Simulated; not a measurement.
Results of a calculation; reference values are marked as such.
Cn I, 112 electrons, occupied as [Rn] 5f14 6d10 7s2 (a chosen configuration; the ground configuration is not known).

Level of theory: scalar-relativistic Kohn-Sham, PBEsol, spin-polarised, spherical densities, finite nucleus; Fermi nuclear charge, rms radius 6.07 fm (estimated from 0.836 A^(1/3) + 0.57 fm); hard spherical wall at 4 bohr (a radial shooting solver on a logarithmic mesh with Libxc functionals).

Energy parts (Ry):
part                        energy
total                  -93796.6540
kinetic                124097.4574
electron-nucleus      -250030.3989
Hartree                 33481.9289
exchange-correlation    -1345.6414

Orbitals (lengths in bohr, moments of r in powers of bohr; <r^-3> diverges for s and p1/2; r(max) is where P^2 peaks; r(90%) holds 90 % of the orbital's charge):
orbital,occ.,eigenvalue (Ry),r(90%),<r^-3>,r(max),<r>
1s,2,-14117.72,0.0187,-,0.005273,0.009812
2s,2,-2873.162,0.0653,-,0.03431,0.04120
2p,6,-2159.287,0.0685,116100,0.03185,0.04156
3s,2,-769.1954,0.159,-,0.09937,0.1076
3p,6,-578.7563,0.176,30550,0.1080,0.1173
3d,10,-462.9493,0.167,2681,0.08951,0.1083
4s,2,-218.8822,0.328,-,0.2203,0.2295
4p,6,-157.2649,0.371,8866,0.2468,0.2578
4d,10,-113.2189,0.392,733.7,0.2496,0.2663
4f,14,-72.30922,0.384,172.2,0.2102,0.2528
5s,2,-56.10595,0.637,-,0.4390,0.4530
5p,6,-35.59213,0.742,2534,0.5033,0.5246
5d,10,-19.57255,0.853,184.9,0.5538,0.5922
5f,14,-4.93782,1.07,31.36,0.6129,0.7102
6s,2,-9.59251,1.31,-,0.8716,0.9279
6p,6,-4.13408,1.67,496.7,1.062,1.171
6d,10,-0.26371,2.50,19.85,1.401,1.677
6f,0,1.95821,3.22,1.344,2.526,2.439
7s,2,-0.30990,2.95,-,2.038,2.145
7p,0,0.79269,3.22,99.68,2.530,2.443
7d,0,2.26607,3.38,14.17,2.913,2.465

The highest occupied level is 6d at -3.588 eV. The electron density at the nucleus is 4.048e+07 e/bohr^3 (large components only). The pressure on the wall is 91.8 GPa. Summed over all electrons, <r^2> = 70.15 bohr^2, which gives a Langevin (diamagnetic) susceptibility term of -55.6 x 10^-6 cm^3/mol. The density falls to 0.001 e/bohr^3 at r = 3.64 bohr.

Cost: the calculation behind this needed 0.45 s (wall time) on one thread (processor not recorded).
